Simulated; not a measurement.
Species: neutral uranium. Configuration: [Rn] 5f3 7s2 7p1 (not the ground configuration).

Calculated with a radial shooting solver on a logarithmic mesh with Libxc functionals: Dirac Kohn-Sham, BLYP, spin-unpolarised, spherical densities, point nucleus; open shells fill j = l - 1/2 first.

Energy parts (hartree):
| part | energy |
|---|---|
| total | -28084.1929 |
| kinetic | 34471.1054 |
| electron-nucleus | -72542.7992 |
| Hartree | 10467.4165 |
| exchange-correlation | -479.9155 |

Orbitals (lengths in bohr, moments of r in powers of bohr; <r^-3> diverges for s and p1/2; r(90%) holds 90 % of the orbital's charge):
orbital,occ.,eigenvalue (hartree),<r^-3>,<r^4>,r(90%)
1s1/2,2,-4257.269,-,1.953e-07,0.0253
2s1/2,2,-795.0920,-,0.00002652,0.0894
2p1/2,2,-766.4922,-,0.00001519,0.0775
2p3/2,4,-625.7133,35340,0.00002871,0.0910
3s1/2,2,-200.7147,-,0.0009441,0.217
3p1/2,2,-187.7603,-,0.0008016,0.209
3p3/2,4,-155.3226,8763,0.001275,0.235
3d3/2,4,-134.8902,1559,0.0008070,0.210
3d5/2,6,-128.3132,1200,0.0009216,0.217
4s1/2,2,-51.16283,-,0.01919,0.458
4p1/2,2,-45.33589,-,0.01957,0.462
4p3/2,4,-36.87889,2310,0.02986,0.513
4d3/2,4,-27.62295,385.5,0.03138,0.521
4d5/2,6,-26.06891,288.7,0.03527,0.537
4f5/2,6,-13.90563,71.15,0.03779,0.546
4f7/2,8,-13.50088,66.59,0.04001,0.554
5s1/2,2,-11.39999,-,0.3484,0.943
5p1/2,2,-9.14196,-,0.4202,0.989
5p3/2,4,-7.14120,544.3,0.6480,1.10
5d3/2,4,-3.84716,74.76,1.113,1.27
5d5/2,6,-3.55119,55.18,1.268,1.31
6s1/2,2,-1.81161,-,8.425,2.09
6p1/2,2,-1.15999,-,13.82,2.37
6p3/2,4,-0.83142,85.66,24.05,2.72
5f5/2,3,-0.19241,5.730,17.24,2.39
7s1/2,2,-0.18545,-,453.4,5.69
5f7/2,0,-0.16179,5.182,20.74,2.48
7p1/2,1,-0.07761,-,1448,7.60
7p3/2,0,-0.05214,6.420,2851,9.00

The highest occupied level is 7p1/2 at -2.112 eV. The configuration is held as typed, so some empty levels lie below it. The density falls to 0.001 e/bohr^3 at r = 5.60 bohr.

The calculation behind this took 0.2 s of wall time on one thread (processor not recorded).
